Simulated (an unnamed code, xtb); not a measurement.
One start, two levels: C2H6N (intended: SMILES CC[NH]), torsions set: C1-C2-N3-H9 = -60 deg, H4-C1-C2-N3 = 60 deg.

```xyz
9

C     -0.3062    -0.2966     0.8119
C      0.2072     0.5407    -0.3528
N     -0.0450    -0.0697    -1.5774
H      0.1743    -1.2711     0.8229
H     -1.3803    -0.4286     0.7283
H     -0.1013     0.2148     1.7472
H     -0.2444     1.5534    -0.3152
H      1.2913     0.7396    -0.2231
H      0.4044    -0.9822    -1.6419
```
Charge 0, spin multiplicity 2.

With GFN2-xTB (xtb) the first stationary point (minimum) lies 2.83 kcal/mol below the start; the intended bonds are there; point group Cs.

Q: What does PBE0-D3(BJ)/def2-TZVP, unrestricted in the unnamed code give from the same start?

A: The same connectivity: the first stationary point (minimum) lies 1.50 kcal/mol below the start; the intended bonds are there; point group C1.
Bonds (Å): C1–C2 1.523, C1–H4 1.094, C1–H5 1.092, C1–H6 1.092, C2–N3 1.432, C2–H7 1.095, C2–H8 1.105, N3–H9 1.026; angles (°): C2–C1–H4 111.0, C2–C1–H5 110.7, C2–C1–H6 110.8, H4–C1–H5 108.2, H4–C1–H6 108.1, H5–C1–H6 108.0, C1–C2–N3 114.7, C1–C2–H7 110.6, C1–C2–H8 108.9, N3–C2–H7 108.8, N3–C2–H8 107.5, H7–C2–H8 106.0, C2–N3–H9 106.7. GFN2-xTB: This xTB method has no spin polarisation; the multiplicity only sets the occupations.
PBE0-D3(BJ): Another start of this set ends 0.66 kcal/mol lower at this level (same bonds; that end against this one: another conformation, C–C–N–H torsions 180° against 44°; Cs).
PBE0-D3(BJ): <S²> = 0.75. Bonds are judged by distance (1.2 times the sum of covalent radii, 1.32 for bridging hydrogen, 1.5 where pieces are held stiffly; atoms across a flat four-ring of two O, N, S or halogen bridges, and doubly bridged s-block atoms, are not joined).
